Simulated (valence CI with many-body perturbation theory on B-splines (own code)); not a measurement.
# Fl CII in brief

Calculated by configuration interaction combined with many-body perturbation theory (CI+MBPT): three valence electrons over a frozen Dirac-Fock core [Ne], radial functions for each j: 11 s, 11 p, 10 d, 8 f, 5 g, 2 h, with the one-electron correlation potential Σ1, the two-electron term Σ2, the three-electron term Σ3, Breit, model QED; selected CI, second order for the rest, scaled by the run's own slope (own B-spline code, finite nucleus).

No measured spectrum was set against this ion. As an estimate, large intervals hold to a few tenths of a per cent, small ones and those within an open d or f shell to about a per cent. The start configuration was taken from a lighter ion of the sequence.

Levels are named by their leading jj configuration (3d3/2^4 stands for four electrons in 3d with j = 3/2), which in mixed levels can hold well under half, so a name can repeat and another be missing.

Rates and lifetimes use the calculated energies. Strong lines usually hold to 10 to 20 %, long lifetimes can be off by a factor of two.

Question: What is the ground level?

Answer: (3s^2 3p1/2) J=1/2, composition 100 % 3s2.3p 2P°, g = 0.610.

Question: Among levels below 12554 eV, which E1 lines absorb most strongly from the ground level?

Answer: to (3s^2 3d3/2) J=3/2 at 0.3284 nm, f = 1.14; to (3s 3p1/2 3p3/2) J=1/2 at 0.3340 nm, f = 0.413; to (3s 3p1/2 4p1/2) J=3/2 at 0.1239 nm, f = 0.189.

Question: What is the ionisation energy?

Answer: 20617 eV.

Question: Name the longest-lived excited levels whose lifetime is computed, and their main decay.

Answer: (3s 3p1/2 3p3/2) J=5/2 at 3659 eV lives 14.2 ps, mostly by E1 to (3s^2 3p3/2) J=3/2; (3s 3p1/2^2) J=1/2 at 330 eV lives 10.1 ps, mostly by E1 to (3s^2 3p1/2) J=1/2; (3s 3p1/2 3d3/2) J=5/2 at 4023 eV lives 7.91 ps, mostly by E2 to (3s^2 3p1/2) J=1/2.

Question: Where does the other parity begin?

Answer: At (3s 3p1/2^2) J=1/2, 330 eV.

Cost: the run behind this took 77 s of wall time on one thread of Arm Neoverse V1. The host was shared with other jobs, which can slow a run.
